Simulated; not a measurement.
Several starts with the same atoms were relaxed. F3Na3. Multiplicity 1 throughout.

A. octahedron, atoms in the order Na-F-Na-F-Na-F
B. linear chain, atoms in the order Na-F-Na-F-Na-F
C. planar ring, atoms in the order Na-F-Na-F-Na-F
D. zigzag chain, atoms in the order Na-F-Na-F-Na-F
E. chair, atoms in the order Na-F-Na-F-Na-F

Question: Which start leads to the lowest structure found with B3LYP (VWN5)-D3(BJ)/def2-TZVP, restricted?

Answer: C and E (final structure: network as at the start; planar, 9 bonds (3 F with 2 neighbours, 3 Na with 4 neighbours); D3h).

```json
[
 {"": "A", "first stationary point": "minimum", "final structure": "network as at the start; three-dimensional, 8 bonds (1 F with 2 neighbours, 2 F with 3 neighbours, 1 Na with 2 neighbours, 2 Na with 3 neighbours)", "point group": "C2v", "ΔE (kcal/mol)": "11.0"},
 {"": "B", "first stationary point": "very flat minimum", "final structure": "network as at the start; a linear chain Na–F–Na–F–Na–F", "point group": "C∞v", "ΔE (kcal/mol)": "43.1"},
 {"": "C", "first stationary point": "minimum", "final structure": "network as at the start; planar, 9 bonds (3 F with 2 neighbours, 3 Na with 4 neighbours)", "point group": "D3h", "ΔE (kcal/mol)": "0.0"},
 {"": "D", "first stationary point": "very flat minimum", "final structure": "network as at the start; a linear chain Na–F–Na–F–Na–F", "point group": "C∞v", "ΔE (kcal/mol)": "43.1"},
 {"": "E", "first stationary point": "minimum", "final structure": "network as at the start; planar, 9 bonds (3 F with 2 neighbours, 3 Na with 4 neighbours)", "point group": "D3h", "ΔE (kcal/mol)": "0.0"}
]
```

ΔE is the electronic energy of the final structure above the lowest one found. Bonds are judged by distance (1.2 times the sum of covalent radii, 1.32 for bridging hydrogen, 1.5 where pieces are held stiffly; atoms across a flat four-ring of two O, N, S or halogen bridges, and doubly bridged s-block atoms, are not joined). These are local relaxations, not a global search.
